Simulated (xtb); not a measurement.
Cl₂Se, triplet, from a rough starting geometry (a higher spin typed on purpose: for a closed-shell molecule this is an excited state).

The xtb input:
```
$ xtb mol.xyz --gfn 2 --uhf 2 --opt vtight --json

# file mol.xyz
3

Se    -0.01676148    -0.02145019     0.92282962
Cl     1.00384371     1.21335503    -0.47054929
Cl    -1.04863885    -1.26825971    -0.46440224
```

### Question
What does this run give for the total energy at the end of the optimisation, dipole moment?

### Answer

* **total energy at the end of the optimisation**: -12.2452 Eh
* **dipole moment**: 2.33 D

The triplet relaxes to a lopsided structure: one Se–Cl bond is 2.09 Å long and the other is stretched well beyond that. The dipole moment belongs to this geometry, not to one with two equal bonds.
